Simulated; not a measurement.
A set of 12 reactions (group exchange), with CCSD(T)/CBS values in kJ/mol:

```
                                                                     reaction     ΔE
       `N=[C](O)[Al]([NH2])[NH2]` + `C=CF` → `[NH2][AlH][NH2]` + `N=C(O)C=CF`    5.3
              `C=[N][GeH2][CH3]` + `C#CC(=C)C` → `C=C(C)C#CC` + `C=[N][GeH3]`   17.3
             `C[SiH](N)[GaH2]` + `[F][GeH3]` → `[F][GeH2][GaH2]` + `C[SiH2]N`  -25.6
                                  `[MgH][Cl]` + `COCF` → `C[O][MgH]` + `FCCl`  106.6
          `CCS[SiH3]` + `C[O][AlH][SiH2]S` → `C[O][AlH][SiH2][SiH3]` + `CCSS`  124.7
                                          `IB1BC1` + `NCF` → `NB1BC1` + `FCI`  -14.2
                                 `C/C(=C/F)CO` + `BC` → `BC/C(C)=C\F` + CH₃OH   10.2
                                    `B/C=C/CF` + `CC=S` → `CC(=S)CF` + `BC=C`   -2.7
       `[F][SnH]([F])[F]` + `C=C(C)CN` → `[NH2][Sn]([F])([F])[F]` + `C=C(C)C`  -81.2
                                  `SBBCl` + `C[SiH2]O` → `O[SiH2]CBS` + `BCl`  -27.3
                         `N#[C][GaH][F]` + `[ZnH2]` → `[F][GaH][ZnH]` + `C#N`  -13.0
`[SiH3][SnH]([Cl])[Cl]` + `C=C(F)CF` → `[F][SnH]([Cl])[Cl]` + `C=C([SiH3])CF`  -85.9
```

Gas-phase electronic energies from the program, PBE0-D4/def2-TZVP geometries. CCSD(T)/CBS is the MP2 limit (def2-TZVPP, def2-QZVPP) plus CCSD(T) − MP2 in def2-TZVPP, frozen cores. This one scheme is used for every species. Double bonds are as drawn, so ΔE can hold a change between cis and trans. DFT in def2-TZVPP. B3LYP here is the variant with VWN-RPA as its local correlation; programs differ in this. Elements past krypton have def2 core potentials. For Ga, Ge, I, Mg, Sn outer-core shells are correlated without core-valence functions, which leaves a few kJ/mol of doubt a bond. Scalar relativity is left out up to krypton. Each species was taken in one conformer, which may not be the lowest. Close contacts that the SMILES don't draw, and that count in the energies: H···B 1.43 Å in `IB1BC1`.

Problem. Give the mean, mean absolute and largest difference (level minus CCSD(T)/CBS, kJ/mol) for: B3LYP-D4, ωB97X-V, PBE, r2SCAN, PBE0, B3LYP, HF/def2-TZVPP, MP2/def2-TZVPP, SCS-MP2/def2-TZVPP, CCSD/def2-TZVPP, CCSD(T)/def2-TZVPP, SCS-MP2/def2-QZVPP, HF/CBS(def2), CCSD/CBS(def2). (An estimate is asked.)

Solution. The program gave:
```
             level  mean  mean absolute  largest
          B3LYP-D4  -0.6            5.6    -14.5
           ωB97X-V   1.8            4.8      9.4
               PBE  -1.1            8.5     22.8
            r2SCAN  -0.2            5.1     12.4
              PBE0   1.0            7.1     22.4
             B3LYP  -0.2            7.5     15.1
     HF/def2-TZVPP   5.2           10.7     26.6
    MP2/def2-TZVPP   1.6            5.5     16.7
SCS-MP2/def2-TZVPP   1.6            3.9     15.9
   CCSD/def2-TZVPP   3.1            3.6     10.5
CCSD(T)/def2-TZVPP   2.2            2.8     11.7
SCS-MP2/def2-QZVPP   0.3            3.7     10.2
      HF/CBS(def2)   4.3           10.2     25.8
    CCSD/CBS(def2)   0.8            1.7      5.1
```

The largest T1 diagnostic in the set is 0.016, for `[ZnH2]` (customary mark 0.02).

CCSD(T)/CBS is a level of theory with its own doubt, and the functionals carry their triple-zeta basis error, so these figures describe this set and don't rank the functionals.

Wall times of runs on species here (3 to 14 atoms): PBE0-D4/def2-TZVPP single point (48 runs), 0.3 to 7.5 s each on 2 to 4 threads; B3LYP-D4/def2-TZVPP single point (48 runs), 0.35 s to 2.3 min each on 2 to 4 threads; CCSD(T)/def2-QZVPP single point (11 runs), 3.6 s to 8.8 min each on 2 to 4 threads, plus one NVIDIA H100 GPU for 5 of the runs; MP2/def2-QZVPP single point (35 runs), 3.4 to 40 s each on 2 to 4 threads; CCSD(T)/def2-TZVPP single point (46 runs), 0.6 s to 18 min each on 2 to 4 threads, plus one NVIDIA H100 GPU for 2 of the runs; PBE0-D4/def2-TZVP vibrational analysis (38 runs), 3.1 s to 6.6 min each on 2 to 4 threads. They ran on various AMD EPYC, Arm Neoverse and Intel Xeon processors (where recorded). Some hosts and some GPUs were shared, and the program was a development build.
